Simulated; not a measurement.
Diborane mono Et (C2H10B2). Charge 0, multiplicity 1. Geometry PBE-D4/def2-SVP; atoms count from 1.

```xyz
14

B    -1.0426   -0.1529    0.1304
C     0.2116   -0.9673    0.6521
C     1.6117   -0.4719    0.2781
H    -2.1705   -0.5166    0.4053
H    -1.0056    0.0506   -1.2148
B    -0.9409    1.3237   -0.8742
H     0.1407    1.7641   -1.1999
H    -1.9725    1.8617   -1.2138
H    -0.9650    1.1710    0.4362
H     0.0683   -2.0209    0.3162
H     0.1061   -1.0375    1.7601
H     1.7945    0.5581    0.6484
H     2.4086   -1.1193    0.6978
H     1.7557   -0.4429   -0.8219
```

Question: Estimate the Mulliken populations from the PBE0/def2-TZVP orbitals of the program.

Answer: 
| atom | charge (e) |
| --- | --- |
| B1 | -0.18 |
| C2 | -0.25 |
| C3 | -0.35 |
| H4 | 0.03 |
| H5 | 0.17 |
| B6 | -0.25 |
| H7 | 0.03 |
| H8 | 0.03 |
| H9 | 0.17 |
| H10 | 0.12 |
| H11 | 0.12 |
| H12 | 0.12 |
| H13 | 0.13 |
| H14 | 0.12 |
Mulliken values and Mayer orders depend strongly on the basis.

Question: And the Mayer bond orders between bonded heavy atoms (over 0.3)?

Answer: B1–C2 1.06 (1.58 Å); B1–B6 0.64 (1.79 Å); C2–C3 0.99 (1.53 Å).
